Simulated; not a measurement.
Ni(bpy)I2 (C10H8I2N2Ni). Total charge 0; triplet. Geometry PBE-D4/def2-SVP; atoms count from 1.

| atom | x (Å) | y (Å) | z (Å) |
| --- | --- | --- | --- |
| Ni1 | 0.370 | 1.703 | 1.501 |
| N2 | -0.440 | -0.070 | 1.476 |
| C3 | -1.011 | -0.683 | 2.530 |
| C4 | -1.568 | -1.961 | 2.429 |
| C5 | -1.529 | -2.620 | 1.188 |
| C6 | -0.934 | -1.980 | 0.096 |
| C7 | -0.392 | -0.694 | 0.265 |
| C8 | 0.262 | 0.096 | -0.792 |
| C9 | 0.434 | -0.321 | -2.124 |
| C10 | 1.075 | 0.531 | -3.029 |
| C11 | 1.530 | 1.784 | -2.584 |
| C12 | 1.327 | 2.138 | -1.247 |
| N13 | 0.710 | 1.315 | -0.378 |
| H14 | -1.011 | -0.118 | 3.475 |
| H15 | -2.025 | -2.428 | 3.312 |
| H16 | -1.958 | -3.626 | 1.074 |
| H17 | -0.890 | -2.476 | -0.884 |
| H18 | 0.069 | -1.305 | -2.448 |
| H19 | 1.218 | 0.222 | -4.075 |
| H20 | 2.037 | 2.484 | -3.262 |
| H21 | 1.660 | 3.106 | -0.841 |
| I22 | -1.481 | 3.392 | 1.588 |
| I23 | 2.546 | 1.510 | 2.731 |

In the def2 sets I takes a core potential; there is no spin–orbit coupling. Single mean-field runs in def2-TZVP are fitted with def2-universal-jkfit.

Problem. Estimate the Mulliken populations from the PBE0/def2-TZVP orbitals of the program.

Solution. 
| atom | charge (e) | spin (α − β) | d electrons |
| --- | --- | --- | --- |
| Ni1 | 0.06 | 1.63 | 8.49 |
| N2 | 0.06 | 0.08 | – |
| C3 | -0.09 | -0.01 | – |
| C4 | -0.08 | 0.01 | – |
| C5 | -0.09 | -0.01 | – |
| C6 | -0.19 | 0.01 | – |
| C7 | 0.18 | -0.01 | – |
| C8 | 0.18 | -0.01 | – |
| C9 | -0.19 | 0.01 | – |
| C10 | -0.09 | -0.01 | – |
| C11 | -0.08 | 0.01 | – |
| C12 | -0.09 | -0.01 | – |
| N13 | 0.06 | 0.08 | – |
| H14 | 0.16 | 0.00 | – |
| H15 | 0.15 | 0.00 | – |
| H16 | 0.15 | 0.00 | – |
| H17 | 0.13 | 0.00 | – |
| H18 | 0.13 | 0.00 | – |
| H19 | 0.15 | 0.00 | – |
| H20 | 0.15 | 0.00 | – |
| H21 | 0.16 | 0.00 | – |
| I22 | -0.41 | 0.11 | – |
| I23 | -0.41 | 0.11 | – |
Mulliken values depend strongly on the basis.

Problem. Where does the spin sit?

Solution. Summed by element: Ni 1.63, N 0.16, C -0.03, H 0.01, I 0.22, of 2 unpaired in all. Largest on single atoms: Ni1 1.63, I22 0.11, I23 0.11.

Problem. And the Mayer bond orders between heavy atoms (over 0.3)?

Solution. Ni1–N2 0.56 (1.95 Å); Ni1–N13 0.56 (1.95 Å); Ni1–I22 0.94 (2.51 Å); Ni1–I23 0.94 (2.51 Å); N2–C3 1.47 (1.35 Å); N2–C7 1.27 (1.36 Å); C3–C4 1.42 (1.40 Å); C4–C5 1.42 (1.41 Å); C5–C6 1.47 (1.40 Å); C6–C7 1.41 (1.41 Å); C7–C8 1.06 (1.47 Å); C8–C9 1.41 (1.41 Å); C8–N13 1.27 (1.36 Å); C9–C10 1.47 (1.40 Å); C10–C11 1.42 (1.41 Å); C11–C12 1.42 (1.40 Å); C12–N13 1.47 (1.35 Å).
